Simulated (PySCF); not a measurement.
Bonds: B1-N2 1.637 Å, B1-Cl12 1.835 Å, B1-Cl13 1.835 Å, B1-Cl14 1.830 Å, N2-C3 1.477 Å, N2-C4 1.477 Å. N2 carries H5; C3 carries H6, H7, H8; C4 carries H9, H10, H11.

- PBE0/pcSseg-1 with gauge-including orbitals
- PBE0-D3(BJ)/def2-SVP structure
- run in PySCF 2.14
- no relativistic terms, averaged over atoms made equivalent by symmetry, fast rotation or ring inversion, single conformer, no solvent model

Scale: $^{13}$C and $^{1}$H against TMS; $^{11}$B against BF3·OEt2; NH3 for $^{15}$N; $^{35}$Cl against HCl (reference shieldings calculated alike).

```tsv
atoms	nucleus	count	δ (ppm)
B1	$^{11}$B	1	8.5
N2	$^{15}$N	1	?
C3/C4	$^{13}$C	2	38.5
H5	$^{1}$H	1	2.49
H6/H7/H8/H9/H10/H11	$^{1}$H	6	?
Cl12/Cl13/Cl14	$^{35}$Cl	3	98
```

Complete the table.

Answers


- H6/H7/H8/H9/H10/H11: 2.77 ppm, hydrogen on a carbon bonded to N
- N2: 80.7 ppm, nitrogen bonded to 2 C, B, H

OH and NH positions are those of a molecule without intermolecular hydrogen bonds; in solution they move with solvent, concentration and temperature, and exchange usually removes their couplings. Shifts are as computed. Against solution values, carbons near 30 ppm lie about +2 ppm off and those near 130 ppm about +5 ppm. Of 1309 compounds with measured shifts, 239 miss one by over three times the rms of a fit or turn the order of signals round; such compounds aren't used in these exercises. The averaged H atoms aren't alike in the static structure (σ from 28 to 29 ppm); the average presumes fast exchange among these sites. Experimental scales use liquid or dissolved standards, which lie at an offset from isolated NH3 (liquid NH3: subtract about 20 ppm).

Timing: the PBE0/pcSseg-1 NMR shielding run behind this (14 atoms in its input) took 29 s on one thread of Arm Neoverse V1, with a peak memory of 1 GiB. The host was shared with other jobs, which can slow a run.
